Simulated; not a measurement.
Fractional charge and spin in the 7s shell of oganesson: the spin-up occupation runs from 0 to 1 and the spin-down occupation from 0 to 1; the fullest corner is Og, [Rn] 5f14 6d10 7p6 7s(up 1, down 1). Calculated with a radial shooting solver on a logarithmic mesh with Libxc functionals: scalar-relativistic Kohn-Sham, r2SCAN, spin-polarised, spherical densities, finite nucleus; meta-GGA in the generalised Kohn-Sham scheme; Fermi nuclear charge, rms radius of each element as measured or else 0.836 A^(1/3) + 0.57 fm. Energy (eV) above the fullest corner. The planes named below are the two flat planes that join the four corners, with an edge along up + down = one added electron.

\begin{tabular}{lrrrrr}
down \ up & 0 & 0.25 & 0.5 & 0.75 & 1 \\ \hline
0 & 76.980 & 65.056 & 53.757 & 43.078 & 33.011 \\
0.25 & 65.056 & 53.854 & 43.267 & 33.286 & 23.905 \\
0.5 & 53.757 & 43.267 & 33.378 & 24.084 & 15.376 \\
0.75 & 43.078 & 33.286 & 24.084 & 15.463 & 7.412 \\
1 & 33.011 & 23.905 & 15.376 & 7.412 & 0.000 \\
\end{tabular}

Corners above the fullest one (they belong to Og+ and the next ion): (up 1, down 0) 33.011 eV, (up 0, down 1) 33.011 eV, (up 0, down 0) 76.980 eV. With half an added electron in each spin the energy lies 0.367 eV from the planes, and with half an added electron in spin up alone -1.238 eV. The planes are only a guide here: the flat-plane condition holds for ground states with one frontier orbital, while this shell lies below other occupied shells, so the corners above the fullest one are inner-hole states and not the ground states of those ions.

Cost: 15 timed runs behind this needed 0.4 to 0.44 s of wall time each (median 0.43 s), on one thread of Arm Neoverse N1. The hosts were shared, so the times are rough.
